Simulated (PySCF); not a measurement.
**SMILES c1c([N+]#[C-])sc(C)c1, C$_{6}$H$_{5}$NS**

Geometry:
```tsv
atom	x (Å)	y (Å)	z (Å)
C1	3.918	0.970	1.087
N2	2.841	0.650	0.759
C3	1.610	0.280	0.381
C4	1.258	-0.848	-0.305
C5	-0.129	-0.918	-0.538
C6	-0.825	0.140	-0.037
C7	-2.288	0.393	-0.096
S8	0.225	1.274	0.750
H9	1.969	-1.588	-0.624
H10	-0.597	-1.732	-1.063
H11	-2.782	-0.409	-0.640
H12	-2.710	0.450	0.907
H13	-2.495	1.338	-0.599
```

Computed with PySCF, quadratic response PBE0/def2-SVPD first hyperpolarisability, Taylor convention, gas phase. Geometry: GFN2-xTB.

(1) Give the tensor of the static β(0;0,0) in the axes of these coordinates.

Answers

(1) In au, Taylor convention; rows are the first index (the induced dipole):
|  | xx | yy | zz | xy | xz | yz |
| --- | --- | --- | --- | --- | --- | --- |
| x | -392.0 | +4.5 | -0.4 | -106.6 | -122.6 | -25.5 |
| y | -106.6 | -33.4 | -16.7 | +4.5 | -25.5 | +8.3 |
| z | -122.6 | +8.3 | -27.9 | -25.5 | -0.4 | -16.7 |

Norm of βᵢ = ⅓ Σⱼ (βᵢⱼⱼ + βⱼᵢⱼ + βⱼⱼᵢ): 441.9 au, hyper-Rayleigh value 194.2 au.

Timing: the PySCF run behind this (13 atoms in its input) took 37 s (wall time) on one thread of Arm Neoverse V2, with a peak memory of 0.7 GiB. The host was shared with other jobs.
